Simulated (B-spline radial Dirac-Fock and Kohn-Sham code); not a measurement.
## Binding energies of Fm⁹⁹⁺

System: Fm⁹⁹⁺ in the configuration 1s1; nuclear rms radius 5.8852 fm (A = 257).

Method: ΔSCF Dirac-Fock with Breit, self-energy and vacuum polarisation, finite nucleus, configuration average. Computed with a B-spline atomic structure program. Correlation energy is missing from these numbers. Energies are counted from the vacuum level.

All terms are in eV, carry their sign (relaxation lowers the binding energy) and add up to the binding energy; ⟨r⟩ is the mean radius of the orbital in the initial state.

| subshell | −ε (Koopmans) | relaxation | Breit | self-energy | vacuum polarisation | binding energy | ⟨r⟩ (bohr) |
| --- | --- | --- | --- | --- | --- | --- | --- |
| K | 161162.6 | 0.00 | 0.00 | -503.44 | 143.44 | 160802.6 | 0.012 |

For the deepest level, K (1s), the Breit terms make up 0.000 % of the binding energy, QED -0.224 % and orbital relaxation 0.000 %.

Going to the tabulated ground configuration of the next ion removes an electron from K (1s), computed at 160802.6 eV. NIST lists 160808 ± 6 eV as the ionisation energy of this species (theoretical), +5.40 eV from the computed value, within the stated uncertainty.
